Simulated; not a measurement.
Reaction (redistribution): `O=C[SiH2]CS` + `B[SiH](O)[SiH3]` → `[SiH3][SiH2]CS` + `B[SiH](O)C=O`

Calculated with an electronic-structure code (gas phase, PBE0-D4/def2-TZVP geometries, no zero-point term in ΔE). CBS: MP2 limit from def2 TZ/QZ plus the TZ coupled-cluster correction, frozen cores. DFT in def2-TZVPP. B3LYP here is the variant with VWN-RPA as its local correlation; programs differ in this. Each species was taken in one conformer, which may not be the lowest.

```csv
level,ΔE (kcal/mol),difference from CCSD(T)/CBS
PBE-D4,-1.6,-0.1
r2SCAN-D4,-1.9,-0.4
PBE0-D4,-1.4,0.1
B3LYP-D4,-1.2,0.3
ωB97X-V,-1.5,0.0
ωB97M-V,-1.3,0.2
B2PLYP,-1.6,-0.1
PBE,-2.0,-0.5
r2SCAN,-2.0,-0.5
PBE0,-1.8,-0.3
B3LYP,-1.8,-0.3
HF/def2-TZVPP,-2.6,-1.1
MP2/def2-TZVPP,-1.4,0.1
SCS-MP2/def2-TZVPP,-1.5,0.0
CCSD/def2-TZVPP,-1.7,-0.2
CCSD(T)/def2-TZVPP,-1.6,-0.1
HF/def2-QZVPP,-2.6,-1.1
MP2/def2-QZVPP,-1.3,0.2
SCS-MP2/def2-QZVPP,-1.5,0.0
HF/CBS(def2),-2.6,-1.1
MP2/CBS(def2),-1.3,0.2
CCSD/CBS(def2),-1.6,-0.1
CCSD(T)/CBS,-1.5,0
```

Largest T1 diagnostic among the species: 0.016.

In def2-TZVPP, CCSD(T) changes the Hartree–Fock value by +1.0 kcal/mol (the triples alone add +0.2 kcal/mol) and MP2 changes it by +1.2 kcal/mol.

CCSD(T)/CBS has its own doubt, a few kJ/mol and more with outer-core shells, so smaller differences from it don't rank the levels.

Wall times of runs on species here (10 to 12 atoms): PBE-D4/def2-TZVPP single point (4 runs), 1.5 to 3.2 s each on 2 to 4 threads; PBE0-D4/def2-TZVP vibrational analysis, 2.7 min on 2 threads. They ran on various Arm Neoverse and Intel Xeon processors. The hosts were shared, so the times are rough. The program was a development build.
